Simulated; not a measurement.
Reactions of ClFH₆Si₃ (`F[SiH](Cl)[SiH2][SiH3]`).

Isolated molecules relaxed with PBE0-D4/def2-TZVP; ΔE leaves out vibrations. CCSD(T)/CBS adds triple-zeta CCSD(T) − MP2 to the extrapolated MP2 energy (def2 sets, frozen cores). This one scheme is used for every species. Functionals use def2-TZVPP. Elements past krypton have def2 core potentials. For Ge, In, Se, Sn outer-core shells are correlated without core-valence functions, which leaves a few kJ/mol of doubt a bond. Scalar relativity is left out up to krypton. One conformer a species, not always the lowest.

| reaction | MP2/CBS(def2) (eV) | CCSD/CBS(def2) (eV) | r2SCAN-D4 (eV) |
| --- | --- | --- | --- |
| `F[SiH](Cl)[SiH2][SiH3]` + `[NH2][GeH2][OH]` → `[OH][GeH2][NH][SiH3]` + `F[SiH]([SiH3])Cl` | -0.64 | -0.59 | -0.48 |
| `F[SiH](Cl)[SiH2][SiH3]` + `CC1N[SiH2]1` → `CC1[SiH2]N1[SiH3]` + `F[SiH]([SiH3])Cl` | -0.71 | -0.64 | -0.53 |
| `F[SiH](Cl)[SiH2][SiH3]` + `N=C=O` → `O=C=N[SiH](F)Cl` + disilane | -1.15 | -1.12 | -1.03 |
| `F[SiH](Cl)[SiH2][SiH3]` + `ClB[SeH]` → `[SiH3][Se]BCl` + `F[SiH]([SiH3])Cl` | -0.62 | -0.53 | -0.45 |
| `F[SiH](Cl)[SiH2][SiH3]` + `[OH][SnH3]` → `[SiH3][SiH2][O][SnH3]` + `F[SiH2]Cl` | -1.10 | -1.08 | -0.94 |
| `F[SiH](Cl)[SiH2][SiH3]` + NH₃ → `N[SiH](F)Cl` + disilane | -0.82 | -0.80 | -0.74 |
| `F[SiH](Cl)[SiH2][SiH3]` + `C[O][Al]([OH])[OH]` → `[OH][Al]([OH])[O][SiH3]` + `C[SiH2][SiH](F)Cl` | -2.26 | -2.15 | -2.03 |
| `F[SiH](Cl)[SiH2][SiH3]` + `COC(C)(O)F` → `O[SiH](F)[SiH2][SiH3]` + `COC(C)(F)Cl` | 0.25 | 0.30 | 0.31 |
| `F[SiH](Cl)[SiH2][SiH3]` + `[GeH3][SeH]` → `[SiH3][Se][GeH3]` + `F[SiH]([SiH3])Cl` | -0.73 | -0.63 | -0.55 |
| `F[SiH](Cl)[SiH2][SiH3]` + `[OH][In]([Cl])[Cl]` → `[SiH3][O][In]([Cl])[Cl]` + `F[SiH]([SiH3])Cl` | -1.01 | -0.99 | -0.83 |

(1) Give the CCSD(T)/CBS values in the same order. (Best estimate.)

Largest T1 diagnostic: 0.018, for `N=C=O`.

Results:

(1) Computed: -0.57, -0.62, -1.08, -0.52, -1.04, -0.77, -2.12, 0.28, -0.62, -0.95 eV.

Wall times of runs on species here (4 to 14 atoms): PBE0-D4/def2-TZVPP single point (26 runs), 0.46 to 17 s each on 2 to 4 threads, plus one NVIDIA H100 GPU for one of the runs; PBE0-D4/def2-TZVP vibrational analysis (18 runs), 7.5 s to 8.4 min each on 2 to 4 threads. They ran on various AMD EPYC, Arm Neoverse and Intel Xeon processors (where recorded). Some hosts and some GPUs were shared with other jobs. The program was a development build.
